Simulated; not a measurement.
`CC(C)(C)[O][Ge][Cl]` at its PBE0-D4/def2-TZVP geometry, where that method's forces vanish. Total charge 0; spin multiplicity 1.

| atom | x (Å) | y (Å) | z (Å) |
| --- | --- | --- | --- |
| C1 | 0.908 | -0.917 | -0.579 |
| C2 | -0.101 | 0.144 | -0.167 |
| C3 | -0.904 | -0.298 | 1.046 |
| C4 | -1.026 | 0.479 | -1.326 |
| O5 | 0.590 | 1.364 | 0.138 |
| Ge6 | 1.795 | 2.019 | 1.231 |
| Cl7 | 2.370 | 0.300 | 2.528 |
| H8 | 1.500 | -0.564 | -1.427 |
| H9 | 0.391 | -1.831 | -0.880 |
| H10 | 1.580 | -1.157 | 0.245 |
| H11 | -1.489 | -1.189 | 0.806 |
| H12 | -1.593 | 0.493 | 1.350 |
| H13 | -0.247 | -0.535 | 1.884 |
| H14 | -0.449 | 0.830 | -2.183 |
| H15 | -1.727 | 1.265 | -1.037 |
| H16 | -1.597 | -0.402 | -1.628 |

(1) For each bond, give half the difference of the two atoms' forces along it (eV/Å; positive pushes the atoms apart) under PBE-D4, r2SCAN-D4, B3LYP-D4, ωB97M-V in def2-TZVPP. (Best estimate.)

Results:

(1) The program gave:
```json
{"bond": "C1–C2", "length (Å)": "1.521", "PBE-D4": "0.00", "r2SCAN-D4": "0.03", "B3LYP-D4": "0.11", "ωB97M-V": "0.06"}
{"bond": "C1–H8", "length (Å)": "1.092", "PBE-D4": "0.09", "r2SCAN-D4": "-0.03", "B3LYP-D4": "-0.07", "ωB97M-V": "-0.06"}
{"bond": "C1–H9", "length (Å)": "1.092", "PBE-D4": "0.10", "r2SCAN-D4": "-0.02", "B3LYP-D4": "-0.06", "ωB97M-V": "-0.06"}
{"bond": "C1–H10", "length (Å)": "1.091", "PBE-D4": "0.09", "r2SCAN-D4": "-0.05", "B3LYP-D4": "-0.10", "ωB97M-V": "-0.07"}
{"bond": "C2–C3", "length (Å)": "1.521", "PBE-D4": "0.00", "r2SCAN-D4": "0.03", "B3LYP-D4": "0.11", "ωB97M-V": "0.06"}
{"bond": "C2–C4", "length (Å)": "1.520", "PBE-D4": "0.00", "r2SCAN-D4": "0.04", "B3LYP-D4": "0.08", "ωB97M-V": "0.07"}
{"bond": "C2–O5", "length (Å)": "1.435", "PBE-D4": "0.15", "r2SCAN-D4": "0.29", "B3LYP-D4": "0.13", "ωB97M-V": "0.14"}
{"bond": "C3–H11", "length (Å)": "1.092", "PBE-D4": "0.10", "r2SCAN-D4": "-0.02", "B3LYP-D4": "-0.06", "ωB97M-V": "-0.06"}
{"bond": "C3–H12", "length (Å)": "1.092", "PBE-D4": "0.09", "r2SCAN-D4": "-0.03", "B3LYP-D4": "-0.07", "ωB97M-V": "-0.06"}
{"bond": "C3–H13", "length (Å)": "1.091", "PBE-D4": "0.09", "r2SCAN-D4": "-0.05", "B3LYP-D4": "-0.10", "ωB97M-V": "-0.07"}
{"bond": "C4–H14", "length (Å)": "1.092", "PBE-D4": "0.10", "r2SCAN-D4": "-0.04", "B3LYP-D4": "-0.07", "ωB97M-V": "-0.06"}
{"bond": "C4–H15", "length (Å)": "1.092", "PBE-D4": "0.10", "r2SCAN-D4": "-0.04", "B3LYP-D4": "-0.07", "ωB97M-V": "-0.06"}
{"bond": "C4–H16", "length (Å)": "1.092", "PBE-D4": "0.09", "r2SCAN-D4": "-0.03", "B3LYP-D4": "-0.07", "ωB97M-V": "-0.07"}
{"bond": "Ge6–Cl7", "length (Å)": "2.229", "PBE-D4": "0.22", "r2SCAN-D4": "0.03", "B3LYP-D4": "0.28", "ωB97M-V": "0.02"}
```

B3LYP here is the variant with VWN-RPA as its local correlation; programs differ in this.

Wall-clock times of runs on this molecule (16 atoms): PBE-D4/def2-TZVPP single point, 2.8 s; B3LYP-D4/def2-TZVPP single point, 6 s; r2SCAN-D4/def2-TZVPP single point, 7 s; B97M-V/def2-TZVPP single point, 9 s; PBE0-D4/def2-TZVP relaxation, 13 s; PBE0-D4/def2-TZVP vibrational analysis, 2.3 min. They ran on one NVIDIA H100 GPU, with 4 threads of AMD EPYC 7R13. The hosts and some GPUs were shared with other jobs. The program was a development build.
